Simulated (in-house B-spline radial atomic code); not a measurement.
At VII (At6+): [Xe] 4f13 5d10 6s1 8g1 (an excited or competing configuration)

Computed with an all-electron radial atomic-structure program (B-spline basis): Dirac-Hartree-Fock, average of configuration, Fermi nucleus of rms radius 5.53912 fm.

Z_r = [3n² - l(l+1)]/(2<r>); Z_e = n√(-2ε); the last column is Slater's effective charge. Values are occupation-weighted means over j. An effective charge above Z reflects the relativistic contraction of the inner shells.

```json
{"shell": "1s", "electrons": "2", "ε (eV)": "-96492", "<r> (bohr)": "0.01529", "Z_r": "98.11", "Z_e": "84.21", "Slater": "84.70"}
{"shell": "2s", "electrons": "2", "ε (eV)": "-17738", "<r> (bohr)": "0.06356", "Z_r": "94.39", "Z_e": "72.21", "Slater": "80.85"}
{"shell": "2p", "electrons": "6", "ε (eV)": "-15296", "<r> (bohr)": "0.05821", "Z_r": "85.90", "Z_e": "67.06", "Slater": "80.85"}
{"shell": "3s", "electrons": "2", "ε (eV)": "-4487.2", "<r> (bohr)": "0.1651", "Z_r": "81.79", "Z_e": "54.48", "Slater": "73.75"}
{"shell": "3p", "electrons": "6", "ε (eV)": "-3773", "<r> (bohr)": "0.1671", "Z_r": "74.82", "Z_e": "49.96", "Slater": "73.75"}
{"shell": "3d", "electrons": "10", "ε (eV)": "-2988.6", "<r> (bohr)": "0.1529", "Z_r": "68.67", "Z_e": "44.46", "Slater": "63.85"}
{"shell": "4s", "electrons": "2", "ε (eV)": "-1178.2", "<r> (bohr)": "0.3619", "Z_r": "66.31", "Z_e": "37.22", "Slater": "57.25"}
{"shell": "4p", "electrons": "6", "ε (eV)": "-936.54", "<r> (bohr)": "0.3842", "Z_r": "59.86", "Z_e": "33.19", "Slater": "57.25"}
{"shell": "4d", "electrons": "10", "ε (eV)": "-640.57", "<r> (bohr)": "0.4028", "Z_r": "52.13", "Z_e": "27.45", "Slater": "45.85"}
{"shell": "4f", "electrons": "13", "ε (eV)": "-328.21", "<r> (bohr)": "0.4108", "Z_r": "43.81", "Z_e": "19.65", "Slater": "34.80"}
{"shell": "5s", "electrons": "2", "ε (eV)": "-306.25", "<r> (bohr)": "0.7858", "Z_r": "47.72", "Z_e": "23.72", "Slater": "28.20"}
{"shell": "5p", "electrons": "6", "ε (eV)": "-231.55", "<r> (bohr)": "0.8762", "Z_r": "41.66", "Z_e": "20.63", "Slater": "28.20"}
{"shell": "5d", "electrons": "10", "ε (eV)": "-137.48", "<r> (bohr)": "1.052", "Z_r": "32.80", "Z_e": "15.89", "Slater": "14.85"}
{"shell": "6s", "electrons": "1", "ε (eV)": "-98.513", "<r> (bohr)": "1.688", "Z_r": "31.99", "Z_e": "16.14", "Slater": "10.70"}
{"shell": "8g", "electrons": "1", "ε (eV)": "-10.606", "<r> (bohr)": "11.97", "Z_r": "7.18", "Z_e": "7.06", "Slater": "-"}
```

The least bound orbital is 8g7/2 at -10.6 eV, and it is also the most diffuse (<r> = 11.97 bohr). The part-filled 4f shell lies below the filled 5d shell in orbital energy.

Spin-orbit splittings of the orbital energies (j = l + 1/2 above j = l - 1/2 when positive): 2p 2603 eV, 3p 594 eV, 3d 123.8 eV, 4p 151.5 eV, 4d 28.63 eV, 4f 6.81 eV, 5p 32.16 eV, 5d 4.625 eV, 8g -0.003661 eV.

For the 1s electron the small component carries 10.6 % of the norm, the zero-frequency Breit interaction raises the level by 388.3 eV, self-energy by 255.9 eV, and vacuum polarisation lowers it by 57.18 eV.

Run time: the calculation behind this took 2.1 s on one thread (processor not recorded).
